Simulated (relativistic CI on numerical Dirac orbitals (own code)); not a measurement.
## One change at a time: Db⁷⁸⁺

Base calculation: Dirac-Coulomb-Breit CI, KLI orbitals optimised for each configuration, a model potential for QED, unscaled Slater integrals.

Configuration list (outside the closed core [Ne]): 3s2 3p6 3d9, 3s2 3p5 3d10, 3s 3p6 3d10, 3s2 3p6 3d8 4s, 3s2 3p6 3d8 4p, 3s2 3p6 3d8 4d, 3s2 3p4 3d10 4s, 3s2 3p5 3d9 4s, 3s2 3p6 3d8 4f, 3s2 3p4 3d10 4p, 3s2 3p6 3d7 4s2, 3s2 3p5 3d9 4p, 3s2 3p4 3d10 4d, 3s2 3p6 3d7 4s 4p, 3s 3p5 3d10 4s, 3s2 3p5 3d9 4d, 3s2 3p6 3d7 4s 4d, 3s2 3p6 3d8 5s, 3s2 3p6 3d7 4p2, 3s2 3p5 3d8 4s2, 3s 3p5 3d10 4p, 3s2 3p5 3d9 4f, 3s 3p6 3d9 4s, 3s2 3p6 3d8 5p, 3s2 3p6 3d7 4p 4d, 3s 3p5 3d10 4d, 3s2 3p6 3d8 5d, 3s2 3p5 3d8 4s 4p, 3s2 3p6 3d8 5f, 3s2 3p6 3d8 5g, 3s2 3p6 3d7 4d2, 3p6 3d10 4s, 3s 3p6 3d9 4p, 3s2 3p5 3d8 4s 4d, 3s2 3p5 3d8 4p2, 3s2 3p4 3d9 4s2. Levels of other configurations are missing.

Variants: (1) valence Slater integrals scaled by 0.9. Shifts of the energy above 3s2 3p6 3d9 2D_5/2, in eV, for the lowest level and the first level of each name with at least 55 % of one term (blank where a level changes its place among those of its configuration and J or its character, or is not in the variant):

| Level | Base | Δ(1) |
| --- | --- | --- |
| 3s2 3p6 3d9 2D_5/2 | 0.00 | 0.00 |
| 3s2 3p6 3d9 2D_3/2 | 353.00 | -0.04 |
| 3s2 3p5 3d10 2P°_3/2 | 973.55 | -0.03 |
| 3s2 3p5 3d10 2P°_1/2 | 2870.16 | +0.29 |
| 3s 3p6 3d10 2S_1/2 | 3301.51 | +0.31 |
| 3s2 3p6 3d8 4s 4F_9/2 | 3599.57 | +0.99 |
| 3s2 3p6 3d8 4s 2F_7/2 | 3604.89 | +0.49 |
| 3s2 3p6 3d8 4s 2S_1/2 | 3651.05 | -3.39 |
| 3s2 3p6 3d8 4p 2P°_1/2 | 3831.34 | -3.09 |
| 3s2 3p6 3d8 4s 4F_7/2 | 3952.59 | +1.29 |
| 3s2 3p6 3d8 4s 4F_5/2 | 3954.28 | +1.18 |
| 3s2 3p6 3d8 4s 2G_9/2 | 3973.96 | -1.12 |
| 3s2 3p6 3d8 4s 2G_7/2 | 3975.64 | -1.21 |
| 3s2 3p6 3d8 4s 2P_1/2 | 3981.34 | -1.21 |
| 3s2 3p6 3d8 4p 2H°_9/2 | 4154.05 | -0.87 |
| 3s2 3p6 3d8 4s 4F_3/2 | 4315.00 | +0.76 |
| 3s2 3p6 3d8 4p 4G°_11/2 | 4472.94 | +1.07 |
| 3s2 3p5 3d9 4s 4F°_9/2 | 4543.10 | +3.21 |
| 3s2 3p5 3d9 4s 2F°_7/2 | 4550.21 | +2.72 |
| 3s2 3p5 3d9 4s 4D°_7/2 | 4587.44 | -1.01 |
| 3s2 3p5 3d9 4s 2P°_1/2 | 4607.52 | -2.73 |
| 3s2 3p5 3d9 4s 2P°_3/2 | 4607.82 | -2.81 |

At this charge energies of transitions that change n are usually good to better than 1 %, and those within a shell (Δn = 0) to a few per cent.

Ionisation energy from the two ground configurations alone: base 10613.4 eV. The NIST ASD value (theoretical) is 10610 eV.

LS names give the leading component of a level, which can be under half, so a name can repeat, a term be missing and a line seem to break the LS rules.

Of two timed runs behind this, the shorter needed 5.6 s of wall time and the longer 5.7 s, on one thread (processor not recorded).
